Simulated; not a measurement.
Reaction (substitution at a C–C bond): `CC(C)C=N` + `NB(F)Cl` → `CC(C)NB(F)Cl` + `C=N`

Isolated molecules relaxed with PBE0-D4/def2-TZVP; ΔE leaves out vibrations. CBS: MP2 limit from def2 TZ/QZ plus the TZ coupled-cluster correction, frozen cores. This one scheme is used for every species. Functionals use def2-TZVPP. One conformer a species, not always the lowest.

| level | ΔE (eV) |
| --- | --- |
| PBE0-D4 | 0.45 |
| ωB97M-V | 0.43 |
| r2SCAN | 0.48 |
| PBE0 | 0.47 |
| CCSD/def2-TZVPP | 0.41 |
| CCSD(T)/def2-TZVPP | 0.41 |
| HF/def2-QZVPP | 0.42 |
| SCS-MP2/def2-QZVPP | 0.42 |

Problem. What does CCSD(T)/CBS give? (Estimate.)

Solution. Computed: +0.42 eV. The listed levels differ from it by 0.03, 0.01, 0.06, 0.05, -0.01, -0.01, 0.00, 0.00 eV.

Largest T1 diagnostic among the species: 0.012.

CCSD(T)/CBS has its own doubt, a few kJ/mol and more with outer-core shells, so smaller differences from it don't rank the levels.

Wall-clock times of runs on species here: PBE0-D4/def2-TZVP vibrational analysis (2 runs), 11 to 89 s each. They ran on 2 threads (processor not recorded). Development build of the program.
